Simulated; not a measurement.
Reactions of C₃H₁₀F₂OSi₂ (`CO[SiH](F)CC[SiH2]F`).

Computed with an electronic-structure code on PBE0-D4/def2-TZVP structures; ΔE is electronic, products minus reactants. CBS: MP2 limit from def2 TZ/QZ plus the TZ coupled-cluster correction, frozen cores. This one scheme is used for every species. For Se outer-core shells are correlated without core-valence functions, which leaves a few kJ/mol of doubt a bond. Scalar relativity is left out up to krypton. Each species was taken in one conformer, which may not be the lowest.

```
                                                               reaction  CCSD/CBS(def2) (eV)
            `CO[SiH](F)CC[SiH2]F` + `BN` → `B[SiH](F)OC` + `NCC[SiH2]F`                 2.55
  `CO[SiH](F)CC[SiH2]F` + `C[SiH3]` → `F[SiH2]CC[SiH3]` + `CO[SiH](C)F`                -0.01
                `CO[SiH](F)CC[SiH2]F` + H₂ → `CO[SiH](C)F` + `C[SiH2]F`                -0.94
         `CO[SiH](F)CC[SiH2]F` + SiH₄ → `F[SiH2]CC[SiH3]` + `CO[SiH2]F`                 0.15
         `CO[SiH](F)CC[SiH2]F` + H₂Se → `CO[SiH](F)[SeH]` + `CC[SiH2]F`                -0.68
              `CO[SiH](F)CC[SiH2]F` + NH₃ → `CO[SiH](N)F` + `CC[SiH2]F`                -0.79
`CO[SiH](F)CC[SiH2]F` + `O[SiH2]F` → `CO[SiH](F)O[SiH2]F` + `CC[SiH2]F`                -1.47
```

Problem. Give the CCSD(T)/CBS values in the same order. (An estimate is asked.)

Solution. The program gave: 2.59, 0.00, -0.89, 0.15, -0.68, -0.75, -1.42 eV.

Largest T1 diagnostic: 0.012, for `BN`.

Wall times of runs on species here (2 to 18 atoms): PBE0-D4/def2-TZVP relaxation (18 runs), 0.15 to 95 s each on 2 to 4 threads, plus one NVIDIA H100 GPU for 3 of the runs; PBE0-D4/def2-TZVP vibrational analysis (16 runs), 0.15 s to 2.9 min each on 2 to 4 threads, plus one NVIDIA H100 GPU for one of the runs. They ran on various AMD EPYC, Arm Neoverse and Intel Xeon processors (where recorded). Some hosts and some GPUs were shared, and the program was a development build.
